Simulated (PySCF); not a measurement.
Isomers of C9H18, one GFN2-xTB conformer each. Single-point energies are computed at PBE0/pcSseg-1 (PySCF, gas phase, no added dispersion term), electronic only.

```
                   SMILES  GFN2-xTB relative energy (kcal/mol)
CC(C)[C@@H]1CC[C@@H](C)C1                                  1.6
         CCC/C(C)=C(\C)CC                                 25.8
            CC(C)C1CCCCC1                                  0.1
              CC1CCCCCCC1                                 11.0
              CCCC1CCCCC1                                  0.0
          CC(C)(C)C1CCCC1                                  3.1
```

Conformers: `[CH3:1][CH:2]([CH3:3])[C@@H:4]1[CH2:5][CH2:6][C@@H:7]([CH3:8])[CH2:9]1` with C1–C2–C4–C5 -57°, C2–C4–C5–C6 -160°, C4–C5–C6–C7 42°, C5–C6–C7–C8 -155°, C6–C7–C9–C4 9°; `[CH3:1][CH2:2][CH2:3]/[C:4]([CH3:5])=[C:6](\[CH3:7])[CH2:8][CH3:9]` with C1–C2–C3–C4 -179°, C2–C3–C4–C5 -83°, C4–C6–C8–C9 97°; `[CH3:1][CH:2]([CH3:3])[CH:4]1[CH2:5][CH2:6][CH2:7][CH2:8][CH2:9]1` with C1–C2–C4–C5 -55°, C2–C4–C5–C6 -174°, C4–C5–C6–C7 -59°, C5–C6–C7–C8 57°, C6–C7–C8–C9 -56°; `[CH3:1][CH:2]1[CH2:3][CH2:4][CH2:5][CH2:6][CH2:7][CH2:8][CH2:9]1` with C1–C2–C3–C4 -61°, C2–C3–C4–C5 -64°, C3–C4–C5–C6 -46°, C4–C5–C6–C7 103°; `[CH3:1][CH2:2][CH2:3][CH:4]1[CH2:5][CH2:6][CH2:7][CH2:8][CH2:9]1` with C1–C2–C3–C4 174°, C2–C3–C4–C5 -170°, C3–C4–C5–C6 179°, C4–C5–C6–C7 58°, C5–C6–C7–C8 -57°, C6–C7–C8–C9 57°; `[CH3:1][C:2]([CH3:3])([CH3:4])[CH:5]1[CH2:6][CH2:7][CH2:8][CH2:9]1` with C2–C5–C6–C7 -164°, C5–C6–C7–C8 43°, C6–C7–C8–C9 -34°, C7–C8–C9–C5 12°.

Problem. What does PBE0/pcSseg-1 give for the same structures?

Solution. 
```
                   SMILES  PBE0/pcSseg-1 E (Eh)  PBE0/pcSseg-1 (kcal/mol)  GFN2-xTB (kcal/mol)  point group
              CCCC1CCCCC1            -353.33317                       0.0                  0.0           C1
            CC(C)C1CCCCC1            -353.33192                       0.8                  0.1           C1
CC(C)[C@@H]1CC[C@@H](C)C1            -353.32632                       4.3                  1.6           C1
          CC(C)(C)C1CCCC1            -353.32372                       5.9                  3.1           C1
              CC1CCCCCCC1            -353.31722                      10.0                 11.0           C1
         CCC/C(C)=C(\C)CC            -353.29841                      21.8                 25.8           C1
```

Both levels put the same isomer lowest; measured from each level's own lowest isomer, the values differ by up to 4.0 kcal/mol (CCC/C(C)=C(\C)CC: 25.8 against 21.8). As drawn, the highest has a C=C bond outside aromatic rings, which the lowest lacks. Neighbours under 2.5 kcal/mol apart (CCCC1CCCCC1 and CC(C)C1CCCCC1; CC(C)[C@@H]1CC[C@@H](C)C1 and CC(C)(C)C1CCCC1) can change places with a better method, another conformer or zero-point energy.

Problem. Which frontier levels, dipoles and rotational constants go with these structures?

Solution. 
```
                   SMILES  HOMO (eV, PBE0/pcSseg-1)  LUMO (eV)  dipole (D)       A, B, C (MHz)
              CCCC1CCCCC1                     -8.06       1.58        0.09  3773, 778.5, 685.0
            CC(C)C1CCCCC1                     -8.08       1.49        0.06   2871, 1021, 915.8
CC(C)[C@@H]1CC[C@@H](C)C1                     -8.49       1.48        0.12  3124, 953.3, 779.6
          CC(C)(C)C1CCCC1                     -8.50       1.28        0.04    2726, 1124, 1001
              CC1CCCCCCC1                     -8.07       1.34        0.09    2127, 1420, 1023
         CCC/C(C)=C(\C)CC                     -6.22       0.75        0.08  2507, 841.2, 750.1
```

Problem. As an exercise, what shares would exp(−E/RT) give at 2000 K from these electronic energies alone (no entropy, no degeneracies)?

Solution. RT = 3.974 kcal/mol: CCCC1CCCCC1 40.5 %, CC(C)C1CCCCC1 33.2 %, CC(C)[C@@H]1CC[C@@H](C)C1 13.7 %, CC(C)(C)C1CCCC1 9.1 %, CC1CCCCCCC1 3.3 %, CCC/C(C)=C(\C)CC 0.2 %.

Time and hardware: 6 timed runs behind this (PBE0/pcSseg-1 NMR shielding; inputs of 27 atoms) took 49 to 84 s of wall time each (median 74 s), on one thread of Arm Neoverse V1 (where recorded). Some hosts were shared with other jobs.
